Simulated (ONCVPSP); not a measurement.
# Plane-wave convergence, ONCV potential for polonium (Po)

ONCVPSP 4.0.1 input, shortened (lines: element, Z, core and valence counts, functional; n l f; lmax; l rc ep ncon nbas qcut; lloc lpopt rc5 dvloc0; l nproj debl; icmod fcfact rcfact), PBE, scalar-relativistic:

```
  Po 84.00   12    3        4      upf
    1    0    2.00
    2    0    2.00
    2    1    6.00
    3    0    2.00
    3    1    6.00
    3    2   10.00
    4    0    2.00
    4    1    6.00
    4    2   10.00
    4    3   14.00
    5    0    2.00
    5    1    6.00
    5    2   10.00
    6    0    1.75
    6    1    4.25
    2
    0    1.85    0.00    4    8    3.10
    1    1.80    0.00    3    6    3.70
    2    1.70    0.00    5    9   10.50
    4    5    1.50   -1.00
    0    2    1.40
    1    2    1.70
    2    2    2.40
    1    0.65    0.00
```

Question: For each optimised wave give the share of its norm inside rc, the residual kinetic energy above qcut (Ha) and the cutoffs (Ha) for errors of 10, 1, 0.1 and 0.01 mHa per electron.

Answer:

```json
{"wave": "6s", "norm inside rc": "0.425", "residual KE": "1.6e-02", "10 mHa": "5.6", "1 mHa": "36.2", "0.1 mHa": "48.7", "0.01 mHa": "56.3"}
{"wave": "s projector 2", "norm inside rc": "0.174", "residual KE": "3.1e-02", "10 mHa": "6.1", "1 mHa": "27.4", "0.1 mHa": "65.8", "0.01 mHa": "77.1"}
{"wave": "6p", "norm inside rc": "0.143", "residual KE": "7.5e-04", "10 mHa": "3.2", "1 mHa": "6.5", "0.1 mHa": "35.2", "0.01 mHa": "76.6"}
{"wave": "p projector 2", "norm inside rc": "0.183", "residual KE": "3.6e-02", "10 mHa": "25.0", "1 mHa": "50.0", "0.1 mHa": "93.5", "0.01 mHa": "not reached"}
{"wave": "5d", "norm inside rc": "0.884", "residual KE": "5.9e-08", "10 mHa": "23.1", "1 mHa": "28.8", "0.1 mHa": "33.3", "0.01 mHa": "37.0"}
{"wave": "d projector 2", "norm inside rc": "0.059", "residual KE": "1.0e-08", "10 mHa": "19.1", "1 mHa": "25.6", "0.1 mHa": "31.2", "0.01 mHa": "35.8"}
```

The occupied waves need 36 Ha and 49 Ha for 1 and 0.1 mHa. Note: ghosts flagged at negative energy: s at -55.8 eV; GHOST(+) flagged for p at 37.2 eV. A true bound ghost makes a file unfit for plane-wave use.

Time and hardware: the ONCVPSP run behind this took 4.5 s on one thread (processor not recorded).
